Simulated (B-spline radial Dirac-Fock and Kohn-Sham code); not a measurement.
# Core and valence levels of Bh⁶⁺

System: Bh⁶⁺ in the configuration 1s2 2s2 2p6 3s2 3p6 3d10 4s2 4p6 4d10 4f14 5s2 5p6 5d10 5f14 6s2 6p6 6d1 (predicted ground configuration); nuclear rms radius 5.9733 fm (A = 270).

The computed values come from an atomic code on a B-spline grid: Dirac-Fock (average of configuration) total-energy differences with a finite nucleus, the Breit interaction including its frequency dependence, and self-energy and vacuum-polarisation corrections. Electron correlation is not included. Energies are counted from the vacuum level.

All terms are in eV, carry their sign (relaxation lowers the binding energy) and add up to the binding energy; ⟨r⟩ is the mean radius of the orbital in the initial state.

```
  subshell  −ε (Koopmans)  relaxation    Breit  self-energy  vacuum polarisation  binding energy  ⟨r⟩ (bohr)
    K (1s)       170312.5     -121.60  -828.13      -655.06               210.11        168917.8       0.011
   L1 (2s)        34126.1      -71.94  -112.45      -120.57                38.57         33859.7       0.044
L2 (2p1/2)        33095.1      -79.33  -187.32       -22.04                 8.06         32814.5       0.035
L3 (2p3/2)        24698.3      -69.03   -85.33       -11.02                -1.03         24531.9       0.047
   M1 (3s)         9173.5      -41.50   -23.87       -28.11                 9.27          9089.3       0.116
M2 (3p1/2)         8692.6      -43.64   -39.80        -5.93                 2.17          8605.4       0.108
M3 (3p3/2)         6668.3      -37.99   -16.98        -3.18                -0.33          6609.8       0.130
M4 (3d3/2)         5932.5      -42.39   -16.38         1.47                -0.37          5874.8       0.111
M5 (3d5/2)         5569.3      -40.72   -10.93         0.62                -0.34          5517.9       0.117
   N1 (4s)         2650.4      -20.43    -6.06        -7.90                 2.63          2618.6       0.249
N2 (4p1/2)         2420.6      -20.84   -10.19        -1.53                 0.60          2388.6       0.245
N3 (4p3/2)         1849.0      -17.84    -3.67        -0.80                -0.12          1826.6       0.285
N4 (4d3/2)         1492.1      -18.49    -3.13         0.46                -0.12          1470.8       0.277
N5 (4d5/2)         1395.0      -17.70    -1.73         0.23                -0.11          1375.6       0.289
N6 (4f5/2)          926.0      -19.18    -0.51         0.46                -0.09           906.6       0.269
N7 (4f7/2)          898.3      -18.76     0.12         0.36                -0.09           879.9       0.274
   O1 (5s)          723.8       -8.43    -1.55        -2.21                 0.74           712.4       0.501
O2 (5p1/2)          622.9       -8.16    -2.55        -0.38                 0.16           611.9       0.512
O3 (5p3/2)          467.5       -6.38    -0.74        -0.18                -0.04           460.1       0.593
O4 (5d3/2)          318.5       -5.69    -0.51         0.14                -0.04           312.4       0.637
O5 (5d5/2)          295.4       -5.23    -0.18         0.08                -0.03           290.1       0.664
O6 (5f5/2)          121.3       -3.72     0.10         0.10                -0.02           117.7       0.807
O7 (5f7/2)          117.0       -3.51     0.20         0.08                -0.02           113.7       0.827
   P1 (6s)          183.1       -1.56    -0.33        -0.52                 0.17           180.8       1.056
P2 (6p1/2)          146.3       -1.38    -0.50        -0.08                 0.03           144.4       1.129
P3 (6p3/2)          114.3       -0.80    -0.11        -0.02                -0.01           113.3       1.338
 P4,5 (6d)          72.84       -0.31    -0.02         0.02                -0.01           72.53       1.729
```

For the deepest level, K (1s), the Breit terms make up -0.490 % of the binding energy, QED -0.263 % and orbital relaxation -0.072 %.

Spin-orbit splittings: 2p 8282.6 eV, 3p 1995.6 eV, 3d 356.9 eV, 4p 562.0 eV, 4d 95.16 eV, 4f 26.70 eV, 5p 151.8 eV, 5d 22.40 eV.

Going to the tabulated ground configuration of the next ion removes an electron from P4,5 (6d), computed at 72.53 eV. NIST lists 74.9 ± 0.5 eV as the ionisation energy of this species (semi-empirical), +2.37 eV from the computed value. Where a p, d or f shell is open in either ion the computed value averages over both j values and all terms, while the table refers to the lowest levels; that difference holds spin-orbit splitting (largest in heavy or highly charged ions), term energies where several electrons share open shells, and correlation, and it can reach 10 % or more.
